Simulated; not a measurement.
Results of a calculation; reference values are marked as such.
The tellurium ion Te13+, 39 electrons, occupied as [Ar] 3d10 4s1 4p6 4d4 (not the ground configuration). Level of theory: scalar-relativistic Kohn-Sham, PBEsol, spin-polarised, spherical densities, finite nucleus; open shells are filled with parallel spins first (spin-orbit coupling, left out, can overturn this in heavy ions); Fermi nuclear charge, rms radius 4.7423 fm (a radial shooting solver on a logarithmic mesh with Libxc functionals).

Unscreened Slater integrals over Kohn-Sham orbitals (cm^-1). They are taken over the spin-up orbitals.

F0(4d,4d): 243020
F2(4d,4d): 125440
F4(4d,4d): 84847
F0(4d,4p): 250900
F2(4d,4p): 130250
G1(4d,4p): 165190
G3(4d,4p): 104290
F0(4d,4s): 256050
G2(4d,4s): 128600
F0(4d,3d): 317340
F2(4d,3d): 80080
F4(4d,3d): 38252
G0(4d,3d): 26345
G2(4d,3d): 31737
G4(4d,3d): 24501
F0(4p,4p): 259980
F2(4p,4p): 137460
F0(4p,4s): 265740
G1(4p,4s): 181680
F0(4p,3d): 332560
F2(4p,3d): 86873
G1(4p,3d): 28219
G3(4p,3d): 27903
F0(4s,4s): 272050
F0(4s,3d): 344160
G2(4s,3d): 29980
F0(3d,3d): 675880
F2(3d,3d): 339280
F4(3d,3d): 217040

Derived for the open shells (J is the average intra-shell exchange parameter used in DFT+U). 4d: Racah B = F2/49 - 5 F4/441 = 1598 cm^-1, C = 35 F4/441 = 6734 cm^-1, C/B = 4.21, F4/F2 = 0.676, J = (F2 + F4)/14 = 15020 cm^-1.

Time and hardware: the run behind this took 0.25 s of wall time on one thread (processor not recorded).
